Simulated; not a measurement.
Reactions of CH₈InNSi (`N[CH]([SiH3])[InH2]`).

Calculated with an electronic-structure code (gas phase, PBE0-D4/def2-TZVP geometries, no zero-point term in ΔE). CCSD(T)/CBS is the MP2 limit (def2-TZVPP, def2-QZVPP) plus CCSD(T) − MP2 in def2-TZVPP, frozen cores. This one scheme is used for every species. Functionals use def2-TZVPP. B3LYP here is the variant with VWN-RPA as its local correlation; programs differ in this. Elements past krypton have def2 core potentials. For Br, In, Sn outer-core shells are correlated without core-valence functions, which leaves a few kJ/mol of doubt a bond. Scalar relativity is left out up to krypton. One conformer a species, not always the lowest. Close contacts that the SMILES don't draw, and that count in the energies: In···N 2.39 Å in `N[SiH2][NH][InH2]`.

```json
{"reaction": "`N[CH]([SiH3])[InH2]` + `B[SiH](O)F` → `B[Si](O)(F)[SiH3]` + `N[CH2][InH2]`", "B3LYP-D4 (kcal/mol)": "-0.2", "CCSD(T)/CBS(def2) (kcal/mol)": "1.3"}
{"reaction": "`N[CH]([SiH3])[InH2]` + `[CH3][AlH][Br]` → `[SiH3][CH2][AlH][Br]` + `N[CH2][InH2]`", "B3LYP-D4 (kcal/mol)": "-2.8", "CCSD(T)/CBS(def2) (kcal/mol)": "-3.2"}
{"reaction": "`N[CH]([SiH3])[InH2]` + CH₃SH → `C[S][InH2]` + `NC[SiH3]`", "B3LYP-D4 (kcal/mol)": "-28.9", "CCSD(T)/CBS(def2) (kcal/mol)": "-28.4"}
{"reaction": "`N[CH]([SiH3])[InH2]` + `N[SiH2]N` → `N[SiH2][NH][InH2]` + `NC[SiH3]`", "B3LYP-D4 (kcal/mol)": "-17.3", "CCSD(T)/CBS(def2) (kcal/mol)": "-20.6"}
{"reaction": "`N[CH]([SiH3])[InH2]` + CH₃OH → `COC(N)[SiH3]` + `[InH3]`", "B3LYP-D4 (kcal/mol)": "6.0", "CCSD(T)/CBS(def2) (kcal/mol)": "9.6"}
{"reaction": "`N[CH]([SiH3])[InH2]` + CH₃NH₂ → `CN[SiH3]` + `N[CH2][InH2]`", "B3LYP-D4 (kcal/mol)": "-11.9", "CCSD(T)/CBS(def2) (kcal/mol)": "-11.2"}
{"reaction": "`N[CH]([SiH3])[InH2]` + `C=C(S)Cl` → `C=C(Cl)S[SiH3]` + `N[CH2][InH2]`", "B3LYP-D4 (kcal/mol)": "-14.2", "CCSD(T)/CBS(def2) (kcal/mol)": "-14.0"}
{"reaction": "`N[CH]([SiH3])[InH2]` + `[OH][SnH2][SH]` → `[SiH3][SnH2][SH]` + `N[CH](O)[InH2]`", "B3LYP-D4 (kcal/mol)": "10.5", "CCSD(T)/CBS(def2) (kcal/mol)": "13.0"}
{"reaction": "`N[CH]([SiH3])[InH2]` + `CO[SiH3]` → `C[O][InH2]` + `NC([SiH3])[SiH3]`", "B3LYP-D4 (kcal/mol)": "7.1", "CCSD(T)/CBS(def2) (kcal/mol)": "7.5"}
{"reaction": "`N[CH]([SiH3])[InH2]` + H₂ → `N[CH2][InH2]` + SiH₄", "B3LYP-D4 (kcal/mol)": "-6.4", "CCSD(T)/CBS(def2) (kcal/mol)": "-5.5"}
```

Largest T1 diagnostic: 0.017, for `C[O][InH2]`.

Wall times of runs on species here (2 to 14 atoms): PBE0-D4/def2-TZVPP single point (26 runs), 0.05 to 6 s each on 2 to 4 threads; CCSD(T)/def2-QZVPP single point (8 runs), 0.15 to 87 s each on 2 to 4 threads, plus one NVIDIA H100 GPU for 3 of the runs; PBE0-D4/def2-TZVP relaxation (26 runs), 0.15 s to 1.8 min each on 2 to 4 threads; PBE0-D4/def2-TZVP vibrational analysis (22 runs), 0.15 s to 5.4 min each on 2 to 4 threads. They ran on various AMD EPYC, Arm Neoverse and Intel Xeon processors (where recorded). Some hosts and some GPUs were shared with other jobs. The program was a development build.
